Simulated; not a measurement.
```yaml
crystal:
  periodic: [false, false, false]
  atoms:
    - {symbol: C, position_ang: [1.474269, 2.392229, -1.359537]}
    - {symbol: C, position_ang: [1.636915, 1.191233, -0.411042]}
    - {symbol: C, position_ang: [2.744812, 0.280501, -0.926417]}
    - {symbol: In, position_ang: [-0.213618, 0.086881, -0.373065]}
    - {symbol: F, position_ang: [-0.507810, -0.413307, -2.197572]}
    - {symbol: C, position_ang: [-1.853179, -0.717367, 0.809626]}
    - {symbol: C, position_ang: [-1.637864, -0.753146, 2.354295]}
    - {symbol: C, position_ang: [-2.188082, -2.089959, 0.254757]}
    - {symbol: H, position_ang: [2.394784, 2.915543, -1.426673]}
    - {symbol: H, position_ang: [1.124188, 2.127668, -2.283306]}
    - {symbol: H, position_ang: [0.694406, 3.133030, -0.943496]}
    - {symbol: H, position_ang: [1.876858, 1.530200, 0.580549]}
    - {symbol: H, position_ang: [2.973699, -0.524564, -0.264929]}
    - {symbol: H, position_ang: [2.511843, -0.181938, -1.869232]}
    - {symbol: H, position_ang: [3.716940, 0.844211, -1.041286]}
    - {symbol: H, position_ang: [-2.701578, -0.022578, 0.487206]}
    - {symbol: H, position_ang: [-0.826028, -1.388529, 2.611972]}
    - {symbol: H, position_ang: [-2.638757, -1.072320, 2.846737]}
    - {symbol: H, position_ang: [-1.473357, 0.213814, 2.705783]}
    - {symbol: H, position_ang: [-1.448795, -2.883178, 0.506086]}
    - {symbol: H, position_ang: [-2.253658, -2.093521, -0.845118]}
    - {symbol: H, position_ang: [-3.139996, -2.483701, 0.639661]}
basis:
  gaussian: {orbitals: ANO-RCC-VTZP, fitting: {mean_field: cc-pVTZ-jkfit}, nuclear_model: gaussian}
hamiltonian: {xc: {name: CAM-B3LYP}, dispersion: d3bjatm}
scf: {lower_state_search: light}
```

```sh
$ dft run in.yaml --threads 4 --pin off --events-out ev --progress --plain --max-ram 46080MiB --backend cuda --devices 0, --max-vram 37GiB
```

(1) How does the program answer? (Best estimate.)

## Answers

(1) Computed: The program refused the input.
```
Functional definition: CAM-B3LYP
Error: <dir> the basis set cc-pVTZ-JKFIT has no functions for In
```
